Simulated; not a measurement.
The numbers below are computed, except where a source is named.
Bh2+, configuration [Rn] 5f14 6d4 7s1.

Code: a radial shooting solver on a logarithmic mesh with Libxc functionals. Model: Dirac Kohn-Sham, revPBE, spin-unpolarised, spherical densities, finite nucleus; open shells fill j = l - 1/2 first; Fermi nuclear charge, rms radius 5.97 fm (estimated from 0.836 A^(1/3) + 0.57 fm).

Energy parts (hartree):
total: -41792.6146
kinetic: 56864.5413
electron-nucleus: -113092.0464
Hartree: 15075.8710
exchange-correlation: -640.9806

Orbitals (lengths in bohr, moments of r in powers of bohr; <r^-3> diverges for s and p1/2; r(90%) holds 90 % of the orbital's charge):
orbital  occ.  eigenvalue (hartree)  <r^-3>  r(90%)
1s1/2       2             -6220.474       -  0.0202
2s1/2       2             -1236.666       -  0.0706
2p1/2       2             -1202.056       -  0.0600
2p3/2       4             -893.7254   62090  0.0767
3s1/2       2             -327.2325       -   0.172
3p1/2       2             -310.6018       -   0.164
3p3/2       4             -236.8432   16500   0.195
3d3/2       4             -210.7887    2980   0.173
3d5/2       6             -197.4747    2063   0.181
4s1/2       2             -91.22629       -   0.357
4p1/2       2             -83.23531       -   0.355
4p3/2       4             -62.61816    4727   0.412
4d3/2       4             -50.12723   827.3   0.411
4d5/2       6             -46.64074   553.5   0.426
4f5/2       6             -30.20348   148.0   0.412
4f7/2       8             -29.19850   135.2   0.419
5s1/2       2             -22.82511       -   0.701
5p1/2       2             -19.36168       -   0.721
5p3/2       4             -13.69952    1289   0.839
5d3/2       4              -8.64699   199.4   0.917
5d5/2       6              -7.82665   130.5   0.956
6s1/2       2              -4.20056       -    1.49
6p1/2       2              -3.05749       -    1.64
5f5/2       6              -2.04116   23.05    1.26
6p3/2       4              -2.03962   214.2    2.01
5f7/2       8              -1.89111   20.54    1.30
7s1/2       1              -0.81979       -    3.72
6d3/2       4              -0.81322   18.18    2.89
6d5/2       0              -0.74150   11.12    3.08

The highest occupied level is 6d3/2 at -22.129 eV. The density falls to 0.001 e/bohr^3 at r = 4.02 bohr. Summed over all electrons, <r^2> = 60.80 bohr^2, which gives a Langevin (diamagnetic) susceptibility term of -48.2 x 10^-6 cm^3/mol. The electron density at the nucleus is 2.246e+07 e/bohr^3.

The calculation behind this took 0.22 s of wall time on one thread (processor not recorded).
